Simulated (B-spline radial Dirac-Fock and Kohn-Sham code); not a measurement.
**The free einsteinium atom: differential elastic cross section for electrons at 575 eV**

Method: relativistic (Dirac) partial waves in the static field of the Dirac-Fock atom with Furness-McCarthy exchange, without polarisation or absorption potentials. Computed with an atomic code on a B-spline grid.

Input of the calculation (task.json; shells as n, l, electrons):

```json
{"items": [{
  "Z": 99,
  "q": 0,
  "cfg": [[1, 0, 2], [2, 0, 2], [2, 1, 6], [3, 0, 2], [3, 1, 6], [3, 2, 10], [4, 0, 2], [4, 1, 6], [4, 2, 10], [4, 3, 14], [5, 0, 2], [5, 1, 6], [5, 2, 10], [5, 3, 11], [6, 0, 2], [6, 1, 6], [7, 0, 2]],
  "A": 252,
  "rrms": 5.8505,
  "do": "elastic",
  "energies": [[575.0, 0]],
  "theta": [0, 10, 20, 30, 40, 50, 60, 70, 80, 90, 100, 110, 120, 130, 140, 150, 160, 170, 180]
}]}
```

Launch: `python xray2_run.py task.json out`

| θ (°) | dσ/dΩ (a₀²/sr) | Sherman function |
| --- | --- | --- |
| 0 | 217 | 0.000 |
| 10 | 24.5 | 0.003 |
| 20 | 4.60 | 0.029 |
| 30 | 1.60 | 0.008 |
| 40 | 0.269 | -0.227 |
| 50 | 0.626 | 0.018 |
| 60 | 0.856 | 0.122 |
| 70 | 0.298 | 0.290 |
| 80 | 0.0200 | -0.813 |
| 90 | 0.389 | -0.235 |
| 100 | 0.567 | -0.152 |
| 110 | 0.225 | -0.172 |
| 120 | 0.00635 | -0.661 |
| 130 | 0.188 | 0.020 |
| 140 | 0.249 | 0.000 |
| 150 | 0.0387 | -0.109 |
| 160 | 0.176 | -0.039 |
| 170 | 0.860 | -0.007 |
| 180 | 1.28 | 0.000 |

The total elastic cross section is 15.1 a₀², the first transport cross section 3.72 a₀² and the second, weighted with (3/2) sin²θ, 4.90 a₀². The mean deflection is ⟨1 − cos θ⟩ = 0.247, and 11 % of the collisions scatter beyond 90°.

On this grid of angles the cross section has minima near 40°, 80°, 120°, 150°, from interference among the few low partial waves with large phase shifts.

Phase shifts modulo π (rad) for κ = −1 to −5: 0.639, 1.344, -1.003, -0.400, 0.196.
